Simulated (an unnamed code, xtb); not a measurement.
PBE-D3(BJ) against CCSD(T) for [SiH2F]+, multiplicity 1. Each level is taken at its own relaxed geometries (xtb for GFN1-xTB, GFN2-xTB; the unnamed code for the rest; where no basis is named, def2-TZVP; correlated levels with the program's default frozen cores; DFT functionals carry a dispersion term only where D3 is named; B3LYP without a tag has the VWN-RPA local term).

The structure compared is the lowest at CCSD(T) among those that both levels reach and that pass the checks made (modes over 15 cm⁻¹, clear bonding, no singlet with degenerate open orbitals and, where defined, T1 under 0.022 for singlets or 0.03 for open shells and <S²> within 0.1 of the pure value). Its geometry at CCSD(T):

```xyz
4

Si     0.0295     0.0000    -0.0536
F     -0.7110     0.0000     1.2945
H     -0.8086     0.0000    -1.2517
H      1.4902     0.0000     0.0110
```
Charge +1, spin multiplicity 1.

```tsv
quantity	GFN1-xTB	GFN2-xTB	B3LYP/6-31G*	HF/STO-3G	HF	PBE-D3(BJ)	PBE0-D3(BJ)	CCSD(T)	PBE-D3(BJ) − CCSD(T)
mean F–Si bond (Å)	1.546	1.565	1.558	1.561	1.514	1.555	1.536	1.538	+0.017
mean Si–H bond (Å)	1.443	1.451	1.470	1.435	1.450	1.481	1.469	1.462	+0.019
highest mode (cm⁻¹)	2265	2398	2419	2882	2506	2296	2371	2407	-111
harmonic zero-point energy (kcal/mol)	10.16	10.78	11.70	13.36	12.33	11.07	11.50	11.68	-0.60
```

The ab initio and DFT runs are restricted. Only some starts were tried; other isomers or loose complexes may lie lower. Modes are matched by rank, not by symmetry. 

CCSD(T) is a level with limits of its own, so these are differences from it and not errors. Differences are taken before rounding.
Bonds are judged by distance (1.2 times the sum of covalent radii, 1.32 for bridging hydrogen, 1.5 where pieces are held stiffly; atoms across a flat four-ring of two O, N, S or halogen bridges, and doubly bridged s-block atoms, are not joined).
